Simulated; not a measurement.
Isolated molecules relaxed with PBE0-D4/def2-TZVP; ΔE leaves out vibrations. CBS: MP2 limit from def2 TZ/QZ plus the TZ coupled-cluster correction, frozen cores. This one scheme is used for every species. Functionals use def2-TZVPP. B3LYP here is the variant with VWN-RPA as its local correlation; programs differ in this. One conformer a species, not always the lowest. Close contacts that the SMILES don't draw, and that count in the energies: Al···Cl 2.61 Å in `CB(Cl)[C](=N)[AlH2]`.

`CB(Cl)[C](=N)[AlH2]` + HCl → `CB(Cl)Cl` + `N=[CH][AlH2]`  (ligand exchange at a B–C bond)

```tsv
level	ΔE (eV)
PBE-D4	-0.63
r2SCAN-D4	-0.68
PBE0-D4	-0.66
B3LYP-D4	-0.71
B2PLYP	-0.78
MP2/def2-TZVPP	-0.74
SCS-MP2/def2-TZVPP	-0.76
CCSD/def2-TZVPP	-0.74
```

Task: What does CCSD(T)/CBS give? (Best estimate.)

Result: the program gave: -0.70 eV. The listed levels differ from it by 0.07, 0.02, 0.04, -0.01, -0.08, -0.04, -0.06, -0.04 eV.

Largest T1 diagnostic among the species: 0.012.

In def2-TZVPP, CCSD(T) changes the Hartree–Fock value by +0.23 eV (the triples alone add +0.04 eV) and MP2 changes it by +0.19 eV. The D4 term adds +0.10 eV with B3LYP and +0.06 eV with PBE0; it sums over pairs of atoms, weighted by their polarisabilities, and B3LYP, whose exchange is more repulsive, gets the larger term.

CCSD(T)/CBS has its own doubt, a few kJ/mol and more with outer-core shells, so smaller differences from it don't rank the levels.

Wall-clock times of runs on species here (2 to 12 atoms): PBE-D4/def2-TZVPP single point (4 runs), 0.25 to 3 s each; B3LYP-D4/def2-TZVPP single point (4 runs), 0.25 to 6 s each; CCSD(T)/def2-TZVPP single point (4 runs), 0.25 s to 3.8 min each; PBE0-D4/def2-TZVP vibrational analysis (3 runs), 1.5 to 52 s each. They ran on 2 to 4 threads of Arm Neoverse V1 or Arm Neoverse V2 (where recorded). Some hosts were shared, so the times are rough. The program was a development build.
